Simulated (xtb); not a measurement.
xtb input (GFN1-xTB):

```bash
xtb mol.xyz --gfn 1 --opt tight --chrg 0 --uhf 0
```
mol.xyz:
```
3

Zn     0.00000000     0.00000000     0.00000000
H     -0.00000000    -0.00000000    -1.54404455
H      0.00000000     0.00000000     1.54404455
```

Output:

```
           -------------------------------------------------
          |                Calculation Setup                |
           -------------------------------------------------

           -------------------------------------------------
          |                 G F N 1 - x T B                 |
           -------------------------------------------------

        Reference                      10.1021/acs.jctc.7b00118
      * Hamiltonian:
        H0-scaling (s, p, d)           1.850000    2.250000    2.000000
        zeta-weighting                 0.000000
      * Dispersion:
        s8                             2.400000
        a1                             0.630000
        a2                             5.000000
        s9                             0.000000
      * Repulsion:
        kExp                           1.500000
        rExp                           1.000000
      * Coulomb:
        alpha                          2.000000
        third order                    atomic
        anisotropic                    false
      * Halogen bond correction:
        rad-scale                      1.300000
        damping                        0.440000

          ...................................................
          :                      SETUP                      :
          :.................................................:
          :  # basis functions                   8          :
          :  # atomic orbitals                   8          :
          :  # shells                            6          :
          :  # electrons                         4          :
          :  # halogen bonds                     0          :
          :  max. iterations                   250          :
          :  Hamiltonian                  GFN1-xTB          :
          :  restarted?                      false          :
          :  GBSA solvation                  false          :
          :  PC potential                    false          :
          :  electronic temp.          300.0000000     K    :
          :  accuracy                    1.0000000          :
          :  -> integral cutoff          0.2500000E+02      :
          :  -> integral neglect         0.1000000E-07      :
          :  -> SCF convergence          0.1000000E-05 Eh   :
          :  -> wf. convergence          0.2000000E-04 e    :
          :  Broyden damping             0.4000000          :
          :  net charge                          0          :
          :  unpaired electrons                  0          :
          ...................................................

 iter      E             dE          RMSdq      gap      omega  full diag
   1     -1.8849451 -0.188495E+01  0.498E+00    6.98       0.0  T
   2     -1.8849480 -0.287232E-05  0.298E+00    6.97       1.0  T
   3     -1.8849480 -0.507980E-07  0.125E-02    6.96       4.6  T
   4     -1.8849482 -0.148608E-06  0.137E-03    6.97      42.3  T
   5     -1.8849482 -0.181156E-08  0.584E-07    6.97   98860.2  T
   6     -1.8849482  0.000000E+00  0.118E-08    6.97  100000.0  T

[...]
         3                         -0.1768122              -4.8113 (LUMO)
         4                         -0.1768122              -4.8113
         5                         -0.1174891              -3.1970
         6                         -0.0551432              -1.5005
         7                          0.0373816               1.0172
         8                          0.5975718              16.2608
      -------------------------------------------------------------
                  HL-Gap            0.2556660 Eh            6.9570 eV
             Fermi-level           -0.3046452 Eh           -8.2898 eV

 SCC (total)                   0 d,  0 h,  0 min,  0.001 sec
 SCC setup                      ...        0 min,  0.000 sec (  7.595%)
 Dispersion                     ...        0 min,  0.000 sec (  2.528%)
 classical contributions        ...        0 min,  0.000 sec (  0.824%)
 integral evaluation            ...        0 min,  0.000 sec ( 24.600%)
 iterations                     ...        0 min,  0.000 sec ( 21.177%)
 molecular gradient             ...        0 min,  0.000 sec ( 29.973%)
 printout                       ...        0 min,  0.000 sec (  7.351%)

         :::::::::::::::::::::::::::::::::::::::::::::::::::::
         ::                     SUMMARY                     ::
         :::::::::::::::::::::::::::::::::::::::::::::::::::::
         :: total energy              -1.876708762427 Eh    ::
         :: gradient norm              0.000000148217 Eh/a0 ::
         :: HOMO-LUMO gap              6.957026052082 eV    ::
         ::.................................................::
         :: SCC energy                -1.886244226690 Eh    ::
         :: -> electrostatic           0.003720721729 Eh    ::
         :: repulsion energy           0.009795716986 Eh    ::
         :: dispersion energy         -0.000260252723 Eh    ::
         :: halogen bond corr.         0.000000000000 Eh    ::
         :: add. restraining           0.000000000000 Eh    ::
         :: total charge               0.000000000000 e     ::
         :::::::::::::::::::::::::::::::::::::::::::::::::::::

           -------------------------------------------------
          |                Property Printout                |
           -------------------------------------------------

    * Orbital Energies and Occupations

         #    Occupation            Energy/Eh            Energy/eV
      -------------------------------------------------------------
         1        2.0000           -0.4874825             -13.2651
         2        2.0000           -0.4324782             -11.7683 (HOMO)
         3                         -0.1768122              -4.8113 (LUMO)
         4                         -0.1768122              -4.8113
         5                         -0.1174891              -3.1970
         6                         -0.0551432              -1.5005
         7                          0.0373816               1.0172
         8                          0.5975718              16.2608
      -------------------------------------------------------------
                  HL-Gap            0.2556660 Eh            6.9570 eV
             Fermi-level           -0.3046452 Eh           -8.2898 eV

  Mulliken/CM5 charges         n(s)   n(p)   n(d)
     1Zn    0.26620  0.25523   1.128  0.606  0.000
     2H    -0.13310 -0.12762   1.133  0.000  0.000
     3H    -0.13310 -0.12762   1.133  0.000  0.000

Wiberg/Mayer (AO) data.
largest (>0.10) Wiberg bond orders for each atom

 ---------------------------------------------------------------------------
     #   Z sym  total        # sym  WBO       # sym  WBO       # sym  WBO
 ---------------------------------------------------------------------------
     1  30 Zn   1.828 --     3 H    0.914     2 H    0.914
     2   1 H    0.986 --     1 Zn   0.914
     3   1 H    0.986 --     1 Zn   0.914
 ---------------------------------------------------------------------------

Topologies differ in total number of bonds
Writing topology from bond orders to xtbtopo.mol

 dipole moment from electron density (au)
     X       Y       Z
  -0.0000  -0.0000   0.0000  total (Debye):    0.000

           -------------------------------------------------
          |                Geometry Summary                 |
           -------------------------------------------------

      molecular mass/u    :       67.3936640
   center of mass at/Å    :       -0.0000000       0.0000000       0.0000000
  moments of inertia/u·Å² :        0.3558987E-31   0.4709367E+01   0.4709367E+01
rotational constants/cm⁻¹ :        0.4736638E+33   0.3579597E+01   0.3579597E+01

 * 2 selected distances

     #   Z          #   Z                                           value/Å
     1  30 Zn       2   1 H                                       1.5284412 (max)
     1  30 Zn       3   1 H                                       1.5284412 (min)

 * 1 distinct bonds (by element types)

   Z      Z             #   av. dist./Å        max./Å        min./Å
   1 H   30 Zn          2     1.5284412     1.5284412     1.5284412

optimized geometry written to: xtbopt.xyz

           -------------------------------------------------
          | TOTAL ENERGY               -1.876708762427 Eh   |
          | GRADIENT NORM               0.000000148217 Eh/α |
          | HOMO-LUMO GAP               6.957026052082 eV   |
           -------------------------------------------------

------------------------------------------------------------------------
------------------------------------------------------------------------
Note: The following floating-point exceptions are signalling: IEEE_UNDERFLOW_FLAG IEEE_DENORMAL
normal termination of xtb
 total:
 SCF:
 ANC optimizer:
```
